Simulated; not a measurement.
Species: the iridium ion Ir41+. Configuration: [Ar] 3d9.75 4s2 4p6 4f0.25 (fractional occupations, a model configuration).

Method: scalar-relativistic Kohn-Sham, HCTH/407, spin-unpolarised, spherical densities, point nucleus; computed with a radial shooting solver on a logarithmic mesh with Libxc functionals.

Energy parts (hartree):
part                       energy
total                 -16746.6374
kinetic                18743.1116
electron-nucleus      -38811.7644
Hartree                 3597.8255
exchange-correlation    -275.8100

Orbitals (lengths in bohr, moments of r in powers of bohr):
orbital  occ.  eigenvalue (hartree)       <r^4>
1s          2             -2868.371   4.811e-07
2s          2             -560.7968  0.00007083
2p          6             -496.7214  0.00005661
3s          2             -182.8637    0.002426
3p          6             -164.0500    0.002589
3d       9.75             -144.0093    0.001921
4s          2             -84.19039     0.03636
4p          6             -77.18951     0.04197
4d          0             -69.29194     0.04307
4f       0.25             -61.63402     0.03270
5s          0             -48.08329      0.2982
5p          0             -44.88933      0.3480
5f          0             -37.79225      0.3745

The highest occupied level is 4f at -1677.1 eV. The configuration is held as typed, so some empty levels lie below it. The density falls to 0.001 e/bohr^3 at r = 1.00 bohr. Summed over all electrons, <r^2> = 2.096 bohr^2, which gives a Langevin (diamagnetic) susceptibility term of -1.66 x 10^-6 cm^3/mol.

The calculation behind this took 0.09 s on one thread (processor not recorded).
